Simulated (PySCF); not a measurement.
## How methods differ on the ionisation energy of Lr⁹⁷⁺

Lr⁹⁷⁺ [He] 2s2 2p2 (3P) → Lr⁹⁸⁺ [He] 2s2 2p1 (2P), as a difference of total energies. All numbers are calculated (PySCF 2.14, scalar relativity by spin-free X2C-1e, in an even-tempered Gaussian basis (17 s from 95 bohr⁻², ratio 2.2; 13 p from 120 bohr⁻², ratio 2.2; 5 d from 450 bohr⁻², ratio 2.4; 5 f from 670 bohr⁻², ratio 2.4; 4 g from 1000 bohr⁻², ratio 2.4)). Correlated levels: nothing frozen; virtual orbitals above 40 to 60 times the deepest correlated orbital energy dropped. The calculations carry no spin-orbit coupling.

| method | ionisation energy (eV) |
| --- | --- |
| UHF | 36488.0 |
| LDA | 36474.3 |
| PBE | 36485.0 |
| PBE0 | 36486.1 |
| r2SCAN | 36495.2 |
| PBEsol | 36479.0 |
| BHandHLYP | 36488.8 |
| MP2 (all electrons) | 36488.7 |
| SCS-MP2 (all electrons) | 36488.4 |

Spin-orbit coupling is strong in these open shells (close to jj coupling). The scalar numbers leave it out and a first-order estimate fails, so it can dominate the gap to the real levels.

For this ion Breit and QED terms and the two-electron picture change, all absent here, outweigh the differences among the correlated methods.

For comparison: 41600 ± 400 eV (theoretical estimate listed by NIST; NIST Atomic Spectra Database, ionization energies).
